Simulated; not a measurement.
The numbers below are computed, except where a source is named.
Question: All-electron atom: Md VI in [Rn] 5f10. Code: a radial shooting solver on a logarithmic mesh with Libxc functionals. Model: scalar-relativistic Kohn-Sham, r2SCAN, spin-polarised, spherical densities, finite nucleus; open shells are filled with parallel spins first (spin-orbit coupling, left out, can overturn this in heavy ions); meta-GGA in the generalised Kohn-Sham scheme; Fermi nuclear charge, rms radius 5.89 fm (estimated from 0.836 A^(1/3) + 0.57 fm). Some entries of the table are withheld. Estimate them.

| orbital | occ. | eigenvalue (eV) | r(max) (bohr) |
|---|---|---|---|
| 1s down | 1 | -146433.6 | 0.006774 |
| 1s up | 1 | -146433.6 | 0.006774 |
| 2s up | 1 | -28508.94 | 0.04153 |
| 2s down | 1 | -28508.94 | 0.04153 |
| 2p up | 3 | -22817.38 | 0.03659 |
| 2p down | 3 | -22817.37 | 0.03659 |
| 3s up | 1 | -7474.572 | 0.1184 |
| 3s down | 1 | -7473.592 | 0.1184 |
| 3p up | 3 | -5923.385 | 0.1236 |
| 3p down | 3 | -5922.331 | 0.1236 |
| 3d up | 5 | -4764.382 | 0.1017 |
| 3d down | 5 | -4763.570 | 0.1017 |
| 4s up | 1 | -2062.670 | 0.2626 |
| 4s down | 1 | -2062.236 | 0.2626 |
| 4p up | 3 | -1556.598 | 0.2851 |
| 4p down | 3 | -1556.351 | 0.2852 |
| 4d up | 5 | -1112.721 | 0.2876 |
| 4d down | 5 | -1112.386 | 0.2877 |
| 4f up | 7 | -667.6995 | 0.2461 |
| 4f down | 7 | -666.9116 | 0.2462 |
| 5s up | 1 | -530.7056 | 0.5347 |
| 5s down | 1 | -528.1481 | 0.5338 |
| 5p up | 3 | -368.9562 | 0.5987 |
| 5p down | 3 | -365.4793 | 0.5975 |
| 5d up | 5 | -215.3440 | 0.6648 |
| 5d down | 5 | -211.3534 | 0.6633 |
| 6s up | 1 | -127.5977 | (1) |
| 6s down | 1 | -124.8955 | (2) |
| 6p up | 3 | -85.8355 | (3) |
| 6p down | 3 | -84.1547 | (4) |
| 5f up | 7 | -72.8899 | (5) |
| 5f down | 3 | -69.1697 | (6) |

Answer: 
(1) 6s up r(max) (bohr): 1.101
(2) 6s down r(max) (bohr): 1.106
(3) 6p up r(max) (bohr): 1.311
(4) 6p down r(max) (bohr): 1.321
(5) 5f up r(max) (bohr): 0.7856
(6) 5f down r(max) (bohr): 0.7865

The calculation behind this took 0.37 s (wall time) on one thread (processor not recorded).
